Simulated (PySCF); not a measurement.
An EPR job on `C1C(C=[N])(C#N)CC1=C` [radical].

Computed with UKS B3LYP, pcH-1 on C H N, non-relativistic, mean-field spin-orbit, GIAO (PySCF 2.14.0). Geometry: GFN2-xTB. The command runs a driver script over a list of jobs; the input below is this job's line of settings and its coordinates in Å.

Command:
```bash
OMP_NUM_THREADS=1 python probes_run.py task.json out
```

Input:
```
{"job": {"kind": "epr", "basis": "pcH-1"}, "charge": 0, "multiplicity": 2}
C      2.486413    -0.552463    -0.068872
C      1.201281    -0.275002    -0.041902
C      0.004110    -0.815552    -0.775408
C     -0.860242     0.269445    -0.087500
C     -1.382133     1.265206    -0.976882
N     -1.791741     2.064491    -1.685772
C     -2.005505    -0.245560     0.792630
N     -2.334597    -1.405172     0.937938
C      0.379923     0.732354     0.722285
H      2.881169    -1.322091    -0.709374
H      3.191577    -0.021626     0.547483
H      0.045293    -0.748663    -1.862285
H     -0.286981    -1.825920    -0.488471
H     -2.499464     0.587090     1.312810
H      0.307200     0.524464     1.790321
H      0.656097     1.777943     0.581587
```

Output:
```
UKS, coarse grid
  cycle   1  E = -380.24942898  |g| = 4.30e-01
  cycle   2  E = -379.96560033  |g| = 9.23e-01
  cycle   3  E = -380.33535155  |g| = 1.38e-01
  cycle   4  E = -380.34346485  |g| = 5.31e-02
  cycle   5  E = -380.34467554  |g| = 2.25e-02
  cycle   6  E = -380.34489290  |g| = 8.17e-03
  cycle   7  E = -380.34493481  |g| = 3.09e-03
  cycle   8  E = -380.34494701  |g| = 1.18e-03
  cycle   9  E = -380.34494934  |g| = 1.01e-03
  cycle  10  E = -380.34495055  |g| = 5.06e-04
UKS, final grid
  cycle   1  E = -380.34492266  |g| = 8.64e-04
  cycle   2  E = -380.34492157  |g| = 1.75e-03
  cycle   3  E = -380.34492307  |g| = 1.81e-04
  cycle   4  E = -380.34492308  |g| = 8.68e-05
  cycle   5  E = -380.34492310  |g| = 4.97e-05
  cycle   6  E = -380.34492310  |g| = 1.83e-05
E = -380.34492310 Eh   <S^2> = 0.7583 (exact 0.7500)
g shifts (ppm)      1          2          3
  rmc          -210       -210       -210
  gc             51          1          9
  oz_so        -582        170       3006
  total        -742        -39       2805
hyperfine (MHz)  atom isotope    a_iso     a_fc   dipolar eigenvalues
    0   13C       0.73       0.73     -0.42     -0.22      0.64
    1   13C      -0.02      -0.02     -0.67     -0.23      0.90
    2   13C      -1.16      -1.16     -1.20      0.15      1.05
    3   13C     109.62     109.62    -11.66    -10.69     22.36
    4   13C      -7.42      -7.42     -1.41     -0.48      1.89
    5   14N       0.50       0.50     -0.78     -0.71      1.49
    6   13C     -69.72     -69.72    -16.48     -1.37     17.85
    7   14N      21.50      21.50    -45.44    -35.70     81.14
    8   13C      -6.55      -6.55     -0.50     -0.34      0.84
    9    1H      -0.15      -0.15     -0.55     -0.43      0.98
   10    1H      -0.28      -0.28     -0.47     -0.46      0.93
   11    1H      -0.09      -0.09     -1.86     -1.20      3.06
   12    1H      -1.16      -1.16     -6.00     -4.15     10.14
   13    1H     241.81     241.81     -5.45     -2.78      8.22
   14    1H       4.66       4.66     -1.90     -1.57      3.47
   15    1H       3.93       3.93     -1.18     -0.87      2.05
```

rmc, gc and oz_so are the mass-correction, gauge-correction and orbital-Zeeman/spin–orbit parts of the g shift along its three principal axes; a_iso is the isotropic hyperfine coupling and a_fc its Fermi-contact part. The program numbers atoms from 0.

Question: Get g_iso from the total shifts.

Answer: Their mean is 675 ppm; added to g_e = 2.002319 it gives 2.00299.

Question: How far is ⟨S²⟩ from the pure-spin value?

Answer: S = 0.5 gives S(S+1) = 0.75; the run has 0.7583, 0.0083 more.

In short: ⟨S²⟩ 0.758; g_iso 2.0030.

One conformer (not necessarily the lowest) at the GFN2-xTB geometry, without solvent, vibrations or thermal averaging.

Question: Estimate the wall time. Hardware: one thread, Arm Neoverse V1 (aarch64), no GPU, shared host. And the peak memory of the process?

Answer: About 96 s (density and orbital grids were written too), with 1.1 GiB resident at the peak, the Python interpreter and its libraries included.
Labels such as C1 count atoms from 1, the log's own numbers from 0.
